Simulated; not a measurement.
Question: These are the eigenvalues of the occupied orbitals of an atom or ion with whole-number occupations (hartree). Method: Dirac Kohn-Sham, PBE, spin-unpolarised, spherical densities, point nucleus; computed with a radial shooting solver on a logarithmic mesh with Libxc functionals.

1s1/2: -4257.114
2s1/2: -795.2225
2p1/2: -766.5863
2p3/2: -625.8445
3s1/2: -200.9251
3p1/2: -187.9602
3p3/2: -155.5303
3d3/2: -135.0963
3d5/2: -128.5216
4s1/2: -51.39030
4p1/2: -45.55855
4p3/2: -37.10380
4d3/2: -27.84482
4d5/2: -26.29098
4f5/2: -14.12750
4f7/2: -13.72271
5s1/2: -11.61256
5p1/2: -9.35251
5p3/2: -7.35093
5d3/2: -4.04749
5d5/2: -3.74936
6s1/2: -1.94525
6p1/2: -1.27840
6p3/2: -0.93187
5f5/2: -0.33928
5f7/2: -0.30522
7s1/2: -0.21564
6d3/2: -0.19362
6d5/2: -0.16837
7p1/2: -0.09796
7p3/2: -0.06787

Which element is it, and in what charge state? The configuration may be excited. Open shells, if any, are shared by 2j + 1.

Answer: Z = 92, uranium, charge 0: U in [Rn] 5f2 6d1 7s2 7p1. The list shows which subshells hold electrons but not how many an open one holds; the 1s level, -4257.1 hartree, gives Z - s = 92.3 by -(Z - s)^2/2, which with screening and relativity narrows Z to a few neighbours, and the depths of the outer levels then fix element, charge and occupations together.

The run behind this took 0.19 s of wall time on one thread (processor not recorded).
